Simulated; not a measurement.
Cost and result up the ladder for Cu(CO)(SH) (CHCuOS) (5 atoms). Total charge 0; singlet. Geometry: r2SCAN-D4/def2-SVP.

```
atom    x (Å)    y (Å)    z (Å)
 Cu1  -0.0659  -0.1566   0.2151
  C2   0.7562  -1.2207  -0.9634
  O3   1.2823  -1.8879  -1.7246
  S4  -1.0489   1.0886   1.6355
  H5  -0.9237   2.1767   0.8374
```

The program on 4 threads of Arm Neoverse V2 on a shared host. Times are rough, and most runs start from the orbitals of an earlier one. CAM-B3LYP-D4/def2-TZVP serves as the yardstick here, not as an exact answer. Differences are given only for rows in sets of like size (and for xTB, whose basis is part of the method), since another set adds its own error. Binding counts from free atoms at the same level (Cu doublet, C triplet, O triplet, S triplet, H doublet; other spins of the atoms weren't run), without zero-point energy or a counterpoise term.

The 6-31G sets use Cartesian d functions. LC-ωPBE has ω = 0.4 bohr⁻¹. B3LYP takes the VWN-RPA correlation. Correlated methods freeze 16 core orbitals.

Correlated methods converge slowly with the basis.

```tsv
level	functions	binding energy per atom (eV)	difference from CAM-B3LYP-D4/def2-TZVP (eV)	remarks
CCSD(T)/def2-TZVPP	182	3.76	-0.07	–
revPBE-D4/def2-TZVP	150	3.93	0.10	–
MP2/def2-TZVP	150	3.95	0.12	test for broken spin undecided
B3LYP-D4/6-31G	62	3.74	–	–
HF/6-31G	62	2.17	–	–
BHLYP-D4/def2-TZVP	150	3.53	-0.30	–
PBE-D4/def2-TZVP	150	4.08	0.25	–
CAM-B3LYP-D4/def2-TZVP	150	3.83	0.00	–
LC-ωPBE/def2-TZVP	150	3.85	0.02	–
r2SCAN-D4/def2-TZVP	150	3.97	0.14	–
PBE0-D4/def2-TZVP	150	3.84	0.01	–
r2SCAN0-D4/def2-TZVP (with forces)	150	3.74	-0.09	–
LDA (SPW92)/def2-TZVP	150	4.65	0.82	–
PBE-D4/def2-SVP	82	4.19	–	–
```

Q: Estimate how long each takes.

A: HF/6-31G 0.25 s; LDA (SPW92)/def2-TZVP 0.7 s; PBE-D4/def2-SVP 0.7 s; B3LYP-D4/6-31G 0.81 s; PBE-D4/def2-TZVP 0.9 s; revPBE-D4/def2-TZVP 1.1 s; MP2/def2-TZVP 1.2 s; PBE0-D4/def2-TZVP 1.4 s; LC-ωPBE/def2-TZVP 1.5 s; BHLYP-D4/def2-TZVP 1.8 s; CAM-B3LYP-D4/def2-TZVP 1.9 s; r2SCAN-D4/def2-TZVP 2.6 s; r2SCAN0-D4/def2-TZVP (with forces) 3.5 s; CCSD(T)/def2-TZVPP 33 s. On shared hardware such times vary by a factor of up to 3.
